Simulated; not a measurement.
Family: Si29H36 with surface Si-H replaced by Si-OCH3. Gas-phase values, no solvent. Each species was relaxed from one start; no search for lower structures was made at this level.

The vertical ionisation energy (Delta-SCF) from two functionals at the same geometries (PBE-D3(BJ)/def2-SVP), both: PBE-D3(BJ)/def2-SVP and PBE0-D3(BJ)/def2-SVP.

```json
[
 {"species": "0 of 12 monohydride sites (Si29H36 nanodot)", "PBE-D3(BJ)/def2-SVP (eV)": "7.55"},
 {"species": "1 of 12 monohydride sites (Si29H35(OCH3)1 nanodot, groups spread as far apart as possible)", "PBE-D3(BJ)/def2-SVP (eV)": "7.37"},
 {"species": "2 of 12 monohydride sites (Si29H34(OCH3)2 nanodot, groups spread as far apart as possible)", "PBE-D3(BJ)/def2-SVP (eV)": "7.20"}
]
```

**Question.** What does PBE0-D3(BJ)/def2-SVP give for each?

**Answer.** 
- 0 of 12 monohydride sites (Si29H36 nanodot): 8.06
- 1 of 12 monohydride sites (Si29H35(OCH3)1 nanodot, groups spread as far apart as possible): 7.89
- 2 of 12 monohydride sites (Si29H34(OCH3)2 nanodot, groups spread as far apart as possible): 7.78
Over these rows, drawn at random from the members with no instability flagged (it was tested for open shells, ions and some series alone), PBE minus PBE0-D3(BJ): mean -0.54 eV, from -0.57 eV to -0.51 eV.
